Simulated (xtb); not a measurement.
C6H5CuO, singlet, at a GFN2-xTB geometry (such geometries of metal compounds can be far from the true shape). Base run: GFN2-xTB (xtb).

Input for xtb:
```
$ xtb mol.xyz --gfn 2 --json

# file mol.xyz
13

Cu     0.18570993     0.08131519     0.31045826
C     -1.69158748    -0.52365510    -0.52738324
C     -0.70150524    -1.47033567    -0.87167620
C      0.28648960    -0.81046375    -1.63550854
C     -0.09297826     0.54404009    -1.76328993
C     -1.31549713     0.72129759    -1.07843083
H     -2.61114127    -0.73229888    -0.00827553
H     -0.73605161    -2.52519129    -0.66032254
H      1.13508477    -1.27547793    -2.10692370
H      0.41642099     1.28977982    -2.34892538
H     -1.89887404     1.62548294    -1.05188948
O      1.63071372     0.71402643     2.72612537
C      1.05895574     0.46367574     1.77029609
```

Each row names what was changed in the base input (with any setting that the change needs).

| change | ΔE vs base (kcal/mol) | HOMO-LUMO gap (eV) | dipole (D) | G_solv (kcal/mol) | SCF cycles |
|---|---|---|---|---|---|
| base | 0.000 | 1.88 | 0.67 | - | 14 |
| etemp = 5000 | ___ | ___ | ___ | - | 15 |
| file = coord | 0.000 | 1.88 | 0.67 | - | 14 |
| etemp = 1000 | 0.000 | 1.88 | 0.67 | - | 14 |
| acc = 1000 | 0.319 | 1.78 | 0.74 | - | 8 |
| alpb = water | 0.044 | 1.95 | 1.19 | -0.25 | 14 |
| gbsa = methanol | ___ | 1.95 | ___ | ___ | 14 |
| acc = 0.1 | 0.000 | 1.88 | 0.67 | - | 16 |

Some entries are withheld; supply them.


- etemp = 5000, ΔE vs base (kcal/mol): -6.62
- etemp = 5000, HOMO-LUMO gap (eV): 2.41
- etemp = 5000, dipole (D): 0.43
- gbsa = methanol, ΔE vs base (kcal/mol): -4.68
- gbsa = methanol, dipole (D): 1.16
- gbsa = methanol, G_solv (kcal/mol): -4.89

ALPB and GBSA are two models with their own fitted parameters for each solvent, which aren't always the measured dielectric constant.
